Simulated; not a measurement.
Question: The table gives one normalised radial function P(r) = r R(r) (large component) of Cf12+ in [Xe] 4f14 5d10 5f4 6s1 6p2 7p1 (r in bohr). Method: Dirac Kohn-Sham, revPBE, spin-unpolarised, spherical densities, finite nucleus; open shells fill j = l - 1/2 first; Fermi nuclear charge, rms radius 5.84 fm (estimated from 0.836 A^(1/3) + 0.57 fm); computed with a radial shooting solver on a logarithmic mesh with Libxc functionals.

r	P
0.00229	0.0259
0.002666	0.0299
0.003104	0.0345
0.003613	0.0400
0.004173	0.0459
0.004858	0.0532
0.005656	0.0615
0.006584	0.0709
0.007604	0.0809
0.008852	0.0924
0.01031	0.1046
0.012	0.1171
0.01385	0.1284
0.01613	0.1386
0.01878	0.1456
0.02186	0.1473
0.02525	0.1418
0.02939	0.1261
0.03421	0.0982
0.03983	0.0569
0.046	0.0062
0.05355	-0.0558
0.06234	-0.1192
0.07258	-0.1722
0.08382	-0.1999
0.09758	-0.1919
0.1136	-0.1372
0.1322	-0.0378
0.1527	0.0812
0.1778	0.2008
0.207	0.2724
0.241	0.2588
0.2783	0.1543
0.324	-0.0309
0.3771	-0.2334
0.4391	-0.3711
0.5071	-0.3765
0.5903	-0.2237
0.6872	0.0532
0.8	0.3515
0.9239	0.5353
1.076	0.5242
1.252	0.2743
1.458	-0.1404
1.684	-0.5442
1.96	-0.8243
2.282	-0.8650
2.656	-0.6914
3.068	-0.4462
3.571	-0.2198
4.157	-0.0816
4.84	-0.0221
5.589	-0.0047
6.507	-0.0006

Which n and l does it have? It may be an empty orbital.

Answer: n = 7, l = 1: the number of nodes gives n - l - 1 = 5, the rise at small r points to l (for j = l - 1/2 the large component starts outside the nucleus as r^gamma with gamma = sqrt(l^2 - (Z/c)^2) = 0.70 and the r^(l+1) term takes over further out; the orbital of l - 1 with the same j starts with the same power, but with a larger coefficient, and does not steepen), and the extent must fit the shell. The curve is that of 7p1/2; the two j differ most near the nucleus, where j = l - 1/2 has the larger amplitude, and in heavy atoms j = l - 1/2 is also the more compact. 7p1/2: eigenvalue -118.46 eV, 5 radial nodes at r = 0.0467, 0.139, 0.317, 0.669, 1.39 bohr, <r> = 2.14 bohr, 90 % of the charge inside 2.94 bohr.

Run time: the run behind this took 0.24 s of wall time on one thread (processor not recorded).
